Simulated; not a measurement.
All-electron atom: Tb+ in [Xe] 4f9 6s1.

Method: scalar-relativistic Kohn-Sham, exchange-only B88, spin-polarised, spherical densities, point nucleus; open shells are filled with parallel spins first (spin-orbit coupling, left out, can overturn this in heavy ions); computed with a radial shooting solver on a logarithmic mesh with Libxc functionals.

Energy parts (hartree):
total: -11706.3463
kinetic: 12604.3293
electron-nucleus: -28601.3816
Hartree: 4544.0497
exchange: -253.3437

Orbitals (lengths in bohr, moments of r in powers of bohr; r(max) is where P^2 peaks; r(90%) holds 90 % of the orbital's charge):
\begin{tabular}{lrrrrrr}
orbital & occ. & eigenvalue (hartree) & <r> & <r^2> & r(max) & r(90%) \\ \hline
1s up & 1 & -1906.305 & 0.02150 & 0.0006314 & 0.01364 & 0.0389 \\
1s down & 1 & -1906.304 & 0.02150 & 0.0006314 & 0.01364 & 0.0389 \\
2s up & 1 & -316.1479 & 0.09149 & 0.009886 & 0.07749 & 0.142 \\
2s down & 1 & -316.1463 & 0.09149 & 0.009886 & 0.07749 & 0.142 \\
2p up & 3 & -280.9394 & 0.08088 & 0.007986 & 0.06279 & 0.132 \\
2p down & 3 & -280.9383 & 0.08088 & 0.007985 & 0.06279 & 0.132 \\
3s up & 1 & -70.27605 & 0.2394 & 0.06551 & 0.2198 & 0.351 \\
3s down & 1 & -70.20543 & 0.2393 & 0.06542 & 0.2197 & 0.351 \\
3p up & 3 & -59.42076 & 0.2382 & 0.06574 & 0.2158 & 0.356 \\
3p down & 3 & -59.35043 & 0.2380 & 0.06564 & 0.2157 & 0.356 \\
3d up & 5 & -45.27274 & 0.2166 & 0.05513 & 0.1764 & 0.337 \\
3d down & 5 & -45.21883 & 0.2164 & 0.05501 & 0.1763 & 0.337 \\
4s up & 1 & -14.12310 & 0.5415 & 0.3310 & 0.5046 & 0.778 \\
4s down & 1 & -13.95716 & 0.5415 & 0.3310 & 0.5045 & 0.778 \\
4p up & 3 & -10.54985 & 0.5737 & 0.3745 & 0.5270 & 0.835 \\
4p down & 3 & -10.38503 & 0.5738 & 0.3746 & 0.5268 & 0.835 \\
4d up & 5 & -5.64814 & 0.6238 & 0.4517 & 0.5467 & 0.938 \\
4d down & 5 & -5.48485 & 0.6244 & 0.4529 & 0.5465 & 0.939 \\
5s up & 1 & -1.97545 & 1.321 & 1.966 & 1.177 & 1.91 \\
5s down & 1 & -1.88369 & 1.336 & 2.013 & 1.188 & 1.93 \\
5p up & 3 & -1.13484 & 1.566 & 2.795 & 1.343 & 2.31 \\
5p down & 3 & -1.06403 & 1.587 & 2.867 & 1.360 & 2.34 \\
4f up & 7 & -0.35737 & 0.8897 & 1.086 & 0.5546 & 1.55 \\
6s up & 1 & -0.32308 & 3.771 & 15.98 & 3.306 & 5.47 \\
6s down & 0 & -0.26241 & 3.859 & 16.91 & 3.296 & 5.69 \\
5d up & 0 & -0.24706 & 2.886 & 10.08 & 2.070 & 4.66 \\
4f down & 2 & -0.21431 & 0.9464 & 1.285 & 0.5568 & 1.70 \\
6p up & 0 & -0.20076 & 4.839 & 26.37 & 4.224 & 7.05 \\
5d down & 0 & -0.19430 & 2.900 & 10.29 & 2.075 & 4.72 \\
6p down & 0 & -0.14818 & 5.342 & 32.62 & 4.473 & 7.99 \\
\end{tabular}

The highest occupied level is 4f down at -5.832 eV. The configuration is held as typed, so some empty levels lie below it. Spin moment in Bohr magnetons: 6.

Cost: the calculation behind this took 0.48 s of wall time on one thread (processor not recorded).
